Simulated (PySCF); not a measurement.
Computed shifts of a molecule C₄H₇FO, KT2/pcSseg-1 in PySCF, GIAO, gas phase, equivalent atoms averaged, in ppm (number of nuclei): ¹³C: 74.0 (1), 61.1 (1), 60.1 (1), 13.4 (1). ¹⁹F: -285.7 (1). ¹H: 4.54 (1), 3.68 (3), 3.07 (1), 0.84 (2). References: ¹³C against TMS (σ = 185.1 ppm); ¹⁷O against H2O (σ = 330.4 ppm); ¹⁹F against CFCl3 (σ = 127.1 ppm); ¹H against TMS (σ = 31.47 ppm), references at their B3LYP-D3(BJ)/def2-TZVP geometries, non-relativistic. Geometry optimised at PBE0-D3(BJ)/def2-SVP. The values are those of a single conformer.

### Question
Which molecule gave these data?
A) CO/C=C(/C)F
B) C=C[C@@H](F)CO
C) C=C(F)OCC
D) CO[C@@H]1C[C@@H]1F

### Answer
D, CO[C@@H]1C[C@@H]1F
